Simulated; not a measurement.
CH3ClFNbS (`[CH3][Nb]([F])(=[S])[Cl]`). Total charge 0; spin multiplicity 1. Correlated methods include outer-core shells of Nb, which these sets cover unevenly. Nb: def2 effective core potential.

```xyz
8

C     0.521   -0.999   -0.159
Nb   -0.382    0.904    0.070
F     0.397    2.044   -1.165
S    -2.419    0.546   -0.422
Cl   -0.171    1.491    2.259
H     0.407   -1.362   -1.184
H     1.587   -0.900    0.080
H     0.060   -1.723    0.519
```

Give the diagnostics of a CCSD(T)/def2-TZVPP run (frozen core). (An estimate is asked.)

The calculation gave: T1 = 0.0226, largest single amplitude 0.064, largest double 0.040, (T) share of the correlation energy 5.2 %, 14 CCSD cycles. The RHF solution is stable towards an unrestricted one. T1 lies over the customary mark of 0.02 for closed shells; compounds of d metals often pass it without a breakdown.
